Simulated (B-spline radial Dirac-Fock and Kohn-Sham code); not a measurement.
Magnetic form factor of the 5f shell of Pu¹¹⁺

System: plutonium as Pu¹¹⁺ in the configuration [Xe] 4f14 5d10 5f1 6s2 6p2.

Input file task.json (cfg lists n, l and occupation; rrms is the nuclear radius in fm):

```json
{"items": [{
  "Z": 94,
  "q": 11,
  "cfg": [[1, 0, 2], [2, 0, 2], [2, 1, 6], [3, 0, 2], [3, 1, 6], [3, 2, 10], [4, 0, 2], [4, 1, 6], [4, 2, 10], [4, 3, 14], [5, 0, 2], [5, 1, 6], [5, 2, 10], [5, 3, 1], [6, 0, 2], [6, 1, 2]],
  "A": 244,
  "rrms": 5.8948,
  "do": ["scatter"],
  "s": [0.0, 0.05, 0.1, 0.15, 0.2, 0.25, 0.3, 0.35, 0.4, 0.45, 0.5, 0.6, 0.7, 0.8, 0.9, 1.0, 1.1, 1.2, 1.4, 1.6, 1.8, 2.0, 2.5, 3.0, 3.5, 4.0, 5.0, 6.0],
  "pz": [0, 0.1, 0.14, 0.2, 0.28, 0.39, 0.54, 0.76, 1.1, 1.5, 2.1, 2.9, 4.1, 5.7, 8.1, 11.0, 16.0, 22.0, 31.0, 44.0, 61.0],
  "hv_scatter": [5000, 8047.8, 17479.3, 20000, 30000, 100000, 200000, 1000000]
}]}
```

Run with: `python xray_run.py task.json out`

Calculated with a radial atomic solver, using relativistic Hartree-Fock (Dirac-Fock) wave functions, averaged over the configuration. ⟨j_K⟩ is the integral of the 5f radial density with the spherical Bessel function j_K(4πsr), s = sin θ/λ.

| s (Å⁻¹) | ⟨j0⟩ | ⟨j2⟩ | ⟨j4⟩ | ⟨j6⟩ |
| --- | --- | --- | --- | --- |
| 0 | 1.0000 | 0.0000 | 0.0000 | 0.0000 |
| 0.05 | 0.9779 | 0.0088 | 0.0000 | 0.0000 |
| 0.1 | 0.9142 | 0.0337 | 0.0004 | 0.0000 |
| 0.15 | 0.8165 | 0.0705 | 0.0021 | 0.0000 |
| 0.2 | 0.6957 | 0.1131 | 0.0061 | 0.0002 |
| 0.25 | 0.5640 | 0.1553 | 0.0133 | 0.0007 |
| 0.3 | 0.4330 | 0.1914 | 0.0239 | 0.0018 |
| 0.35 | 0.3123 | 0.2173 | 0.0377 | 0.0038 |
| 0.4 | 0.2082 | 0.2312 | 0.0537 | 0.0071 |
| 0.45 | 0.1242 | 0.2329 | 0.0704 | 0.0119 |
| 0.5 | 0.0608 | 0.2238 | 0.0865 | 0.0180 |
| 0.6 | -0.0111 | 0.1831 | 0.1115 | 0.0334 |
| 0.7 | -0.0303 | 0.1296 | 0.1225 | 0.0503 |
| 0.8 | -0.0218 | 0.0792 | 0.1192 | 0.0648 |
| 0.9 | -0.0037 | 0.0403 | 0.1055 | 0.0742 |
| 1 | 0.0137 | 0.0145 | 0.0862 | 0.0777 |
| 1.1 | 0.0262 | 0.0001 | 0.0655 | 0.0758 |
| 1.2 | 0.0329 | -0.0057 | 0.0465 | 0.0698 |
| 1.4 | 0.0330 | -0.0032 | 0.0181 | 0.0515 |
| 1.6 | 0.0241 | 0.0053 | 0.0032 | 0.0323 |

Radial moments of the shell: ⟨r²⟩ = 1.214, ⟨r⁴⟩ = 2.288, ⟨r⁶⟩ = 6.194 in powers of bohr.
